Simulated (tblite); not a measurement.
A geometry optimisation, step by step.

Species: C7H15AsO.
Numbering: `[CH3:1][CH:2]([CH3:3])[O:4][C@@H:5]1[CH2:6][CH2:7][AsH:8][CH2:9]1` (hydrogens: H10, H11, H12 on C1; H13 on C2; H14, H15, H16 on C3; H17 on C5; H18, H19 on C6; H20, H21 on C7; H22 on As8; H23, H24 on C9)

Computed with GFN2-xTB (tblite), gas phase: L-BFGS steps from a force-field or distance-geometry start until the largest atomic force falls under 0.01 eV/Å. 3 of its 89 geometries are shown.

Step 0: E = -790.7856 eV, largest atomic force 1.265 eV/Å
```
atom  x, y, z in Å  |  force x, y, z in eV/Å
C1      2.035    1.427   -0.804   -0.359   0.778  -0.327
C2      1.644    0.024   -0.351    1.183  -0.160   0.418
C3      2.890   -0.708    0.203    0.074  -0.171   0.142
O4      0.683    0.106    0.685   -0.211  -0.055  -0.669
C5     -0.637   -0.018    0.197   -0.182   0.139  -0.087
C6     -1.601    0.702    1.130    0.082   0.364   0.883
C7     -3.025    0.340    0.749   -0.563   0.570   0.343
As8    -3.021   -1.513    0.095   -0.180  -0.136  -0.890
C9     -1.058   -1.484    0.134    0.150  -0.493   0.039
H10     2.408    2.026    0.055   -0.239  -0.473  -0.618
H11     1.133    1.944   -1.222    0.764  -0.313   0.339
H12     2.800    1.379   -1.593   -0.285   0.079   0.370
H13     1.290   -0.564   -1.215   -0.196   0.135   0.179
H14     3.664   -0.787   -0.591   -0.525   0.046   0.621
H15     3.299   -0.150    1.074   -0.276  -0.427  -0.647
H16     2.597   -1.728    0.536    0.286   0.706  -0.206
H17    -0.750    0.451   -0.817    0.185  -0.276   0.485
H18    -1.451    1.797    1.073    0.056  -0.476   0.126
H19    -1.403    0.380    2.185    0.031   0.206  -0.798
H20    -3.692    0.431    1.638    0.294   0.120  -0.593
H21    -3.393    1.016   -0.050    0.022  -0.286   0.462
H22    -3.052   -1.050   -1.402   -0.077  -0.284   0.462
H23    -0.713   -2.010    1.056   -0.027   0.303  -0.628
H24    -0.658   -1.991   -0.769   -0.008   0.104   0.596
```

Step 44: E = -790.9960 eV, largest atomic force 0.031 eV/Å
```
atom  x, y, z in Å  |  force x, y, z in eV/Å
C1      2.053    1.442   -0.859   -0.004   0.004   0.005
C2      1.676    0.039   -0.377   -0.006   0.002  -0.009
C3      2.881   -0.675    0.226    0.001  -0.001   0.003
O4      0.673    0.115    0.624   -0.008   0.001  -0.015
C5     -0.658   -0.043    0.186   -0.006  -0.008   0.001
C6     -1.593    0.661    1.170   -0.011   0.001  -0.007
C7     -3.030    0.365    0.764   -0.021  -0.020  -0.011
As8    -3.062   -1.489    0.009    0.012   0.008  -0.003
C9     -1.092   -1.510    0.142   -0.009   0.002  -0.006
H10     2.433    2.022   -0.021    0.006   0.010  -0.002
H11     1.183    1.954   -1.264   -0.005  -0.010  -0.006
H12     2.817    1.384   -1.630   -0.011   0.001   0.003
H13     1.302   -0.545   -1.231   -0.004  -0.010  -0.002
H14     3.679   -0.751   -0.508    0.015  -0.007   0.005
H15     3.236   -0.120    1.089    0.013   0.007   0.005
H16     2.598   -1.673    0.552    0.008  -0.015  -0.001
H17    -0.792    0.406   -0.813    0.016   0.008   0.020
H18    -1.385    1.732    1.185   -0.005   0.012   0.008
H19    -1.382    0.265    2.166    0.010  -0.009  -0.010
H20    -3.701    0.448    1.622    0.001  -0.001   0.013
H21    -3.379    1.070    0.007    0.009   0.005  -0.008
H22    -3.053   -1.027   -1.437    0.004   0.005   0.018
H23    -0.788   -1.994    1.076   -0.014   0.009  -0.006
H24    -0.629   -2.058   -0.682    0.008   0.006   0.005
```

Step 88: E = -791.0015 eV, largest atomic force 0.009 eV/Å
```
atom  x, y, z in Å  |  force x, y, z in eV/Å
C1      1.971    1.360   -0.940    0.000   0.002  -0.001
C2      1.688   -0.022   -0.345   -0.003  -0.001   0.001
C3      2.939   -0.603    0.306   -0.001   0.000   0.002
O4      0.684    0.052    0.656   -0.001   0.003   0.004
C5     -0.648   -0.048    0.202    0.002  -0.001  -0.004
C6     -1.574    0.619    1.218    0.002   0.000   0.001
C7     -3.017    0.383    0.787   -0.004  -0.008  -0.001
As8    -3.083   -1.399   -0.122    0.002   0.006  -0.006
C9     -1.122   -1.496    0.067    0.000   0.001   0.000
H10     2.361    2.019   -0.168   -0.007  -0.001   0.005
H11     1.060    1.801   -1.339    0.002  -0.004  -0.008
H12     2.699    1.280   -1.743    0.003   0.004  -0.001
H13     1.356   -0.697   -1.149   -0.005   0.000  -0.006
H14     3.741   -0.678   -0.423   -0.001  -0.002   0.003
H15     3.256    0.041    1.122   -0.001   0.002   0.003
H16     2.726   -1.589    0.708    0.004  -0.003   0.000
H17    -0.762    0.463   -0.768    0.002   0.003  -0.005
H18    -1.343    1.682    1.301    0.002   0.008   0.000
H19    -1.378    0.160    2.189   -0.002  -0.007   0.004
H20    -3.687    0.403    1.649    0.001   0.005   0.005
H21    -3.353    1.155    0.093    0.006  -0.001   0.000
H22    -3.008   -0.813   -1.520   -0.003  -0.005   0.005
H23    -0.868   -2.037    0.984    0.006  -0.001  -0.003
H24    -0.649   -2.015   -0.769   -0.004   0.002   0.002
```

Question: Summarise the path.

Answer: The energy falls by 4.98 kcal/mol from step 0 to step 88; nine tenths of that is first reached at step 9. It falls at every step. The largest force goes from 1.265 to 0.009 eV/Å. Among the bonds As8–H22 changes most, from 1.567 to 1.517 Å; the atoms move by 0.175 Å rms after alignment.

Question: Follow the three bonds and two angles with the largest change from start to end.

Answer: 
```csv
step,E above end (kcal/mol),largest force (eV/Å),As8–H22 (Å),C7–As8 (Å),C1–H11 (Å),C2–O4–C5 (°),O4–C2–H13 (°)
0,4.98,1.265,1.567,1.965,1.120,112.1,112.7
4,0.75,0.130,1.508,1.997,1.088,115.0,109.4
8,0.53,0.108,1.517,2.000,1.088,114.8,109.4
11,0.43,0.074,1.519,2.004,1.089,115.3,108.9
15,0.28,0.100,1.514,2.001,1.087,115.6,109.5
19,0.21,0.048,1.518,2.002,1.089,116.0,109.5
23,0.18,0.038,1.515,2.000,1.088,116.2,109.5
27,0.16,0.021,1.518,2.001,1.088,116.3,109.6
31,0.15,0.019,1.516,2.001,1.088,116.4,109.6
34,0.14,0.017,1.516,2.001,1.088,116.4,109.6
38,0.14,0.017,1.516,2.001,1.088,116.5,109.6
42,0.13,0.029,1.516,2.003,1.088,116.3,109.6
46,0.12,0.025,1.518,2.000,1.088,116.2,109.6
50,0.11,0.027,1.516,2.003,1.088,116.0,109.6
54,0.10,0.021,1.517,2.001,1.088,115.9,109.5
57,0.09,0.030,1.516,2.000,1.088,115.9,109.5
61,0.09,0.018,1.517,2.002,1.088,116.0,109.6
65,0.08,0.021,1.517,2.000,1.088,115.9,109.7
69,0.07,0.034,1.516,2.002,1.088,115.9,109.4
73,0.04,0.054,1.516,2.000,1.087,115.8,109.4
77,0.02,0.023,1.516,2.001,1.088,115.7,109.6
80,0.01,0.023,1.518,2.002,1.088,115.8,109.5
84,0.00,0.021,1.516,2.001,1.088,115.8,109.5
88,0.00,0.009,1.517,2.001,1.088,115.9,109.5
```

The cost below is that of the whole relaxation. The run took 1.4 s wall on Arm Neoverse N1, one thread, no GPU, shared host.
